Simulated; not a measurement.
Results at the PBE0-D4/def2-TZVP geometry: HOMO–LUMO gap (B3LYP/def2-TZVPP) 6.25 eV; LUMO energy (PBE0/def2-TZVPP) -0.26 eV; HOMO–LUMO gap (PBE0/def2-TZVPP) 6.76 eV.

Each molecule was computed in one conformer, which needn't be the lowest.

(1) Which molecule gave them?
A. `Cl[CH2][GeH2][SeH]`
B. `C=C(C=S)CF`
C. `[NH2][GeH2][B](CF)[GaH][SeH]`
D. `[GaH2][N]1BC1`

## Answers

(1) A. The others give `[NH2][GeH2][B](CF)[GaH][SeH]`: 4.24, -2.52, 4.62; `[GaH2][N]1BC1`: 5.49, -1.59, 5.95; `C=C(C=S)CF`: 3.44, -2.87, 3.86.

B3LYP here is the variant with VWN-RPA as its local correlation; programs differ in this.

Wall-clock times of runs on species here: PBE0-D4/def2-TZVP vibrational analysis (2 runs), 83 s to 3.1 min each. They ran on 2 to 4 threads of AMD EPYC 7R13 or Arm Neoverse V1, plus one NVIDIA H100 GPU for one of the runs. Shared hosts and GPUs; development build.
